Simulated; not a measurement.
`[CH3][Al-]1([Cl])[O]C=CC=[O+]1` + NH₃ → `[CH3][Al]([NH2])[Cl]` + `O=C/C=C\O` at 500 K and 1 bar (ligand exchange at the Al–O bond).

Isolated molecules relaxed with PBE0-D4/def2-TZVP; ΔE leaves out vibrations. CCSD(T)/CBS is the MP2 limit (def2-TZVPP, def2-QZVPP) plus CCSD(T) − MP2 in def2-TZVPP, frozen cores. This one scheme is used for every species. One conformer a species, not always the lowest.

```
                         species  CCSD(T)/CBS energy (Eh)  H − E (kJ/mol)  S (J/(mol·K))
`[CH3][Al-]1([Cl])[O]C=CC=[O+]1`              -1008.12664           315.8          494.7
                             NH₃                -56.50880           108.2          211.8
          `[CH3][Al]([NH2])[Cl]`               -797.68797           209.7          403.0
                     `O=C/C=C\O`               -266.88308           210.8          335.2
```

H − E and S are ideal-gas, rigid-rotor, harmonic terms from PBE0-D4/def2-TZVP, for one conformer and one mirror image of each species. 1 Eh = 2625.50 kJ/mol, R = 8.31446 J/(mol·K).

Problem. By hand: ΔE, ΔH, ΔS and ΔG.

Solution. ΔE = (-797.68797) + (-266.88308) − (-1008.12664) − (-56.50880) = 0.06439 Eh = 169.1 kJ/mol. Δ(H − E) = 209.7 + 210.8 − 315.8 − 108.2 = -3.5, so ΔH = 165.6 kJ/mol. ΔS = 403.0 + 335.2 − 494.7 − 211.8 = 31.7 J/(mol·K). ΔG = 165.6 − 500 × (31.7)/1000 = 149.8 kJ/mol.

Problem. By hand: the equilibrium constant, and the temperature at which ΔG would vanish if ΔH and ΔS stayed fixed.

Solution. log₁₀ K = −ΔG/(RT ln 10) = -15.6. ΔG = 0 at ΔH/ΔS = 5224 K, far beyond where these terms or the molecules hold.

ΔH outweighs TΔS. A doubt of 5 kJ/mol in ΔE shifts log₁₀ K by 0.5 here. Other conformers and mirror images would add mixing entropy, several J/(mol·K) or more a flexible species. Modes under 60 cm⁻¹, often nearly free rotors, make the harmonic entropy too high. These are equilibria of isolated gas molecules and say nothing of rates. Largest T1 diagnostic: 0.018 (customary marks: 0.02 for closed shells, 0.045 for open ones).

Wall-clock times of runs on species here (4 to 14 atoms): PBE0-D4/def2-TZVPP single point (4 runs), 0.46 to 3.7 s each on 2 threads, plus one NVIDIA H100 GPU for one of the runs; MP2/def2-QZVPP single point (3 runs), 9.5 to 21 s each on 2 threads, plus one NVIDIA H100 GPU for one of the runs; PBE0-D4/def2-TZVP relaxation (4 runs), 2.4 to 50 s each on 2 threads, plus one NVIDIA H100 GPU for one of the runs; PBE0-D4/def2-TZVP vibrational analysis (4 runs), 7.5 s to 2.3 min each on 2 threads, plus one NVIDIA H100 GPU for one of the runs. The processor was AMD EPYC 7R13 (where recorded). Some hosts and some GPUs were shared, and the program was a development build.
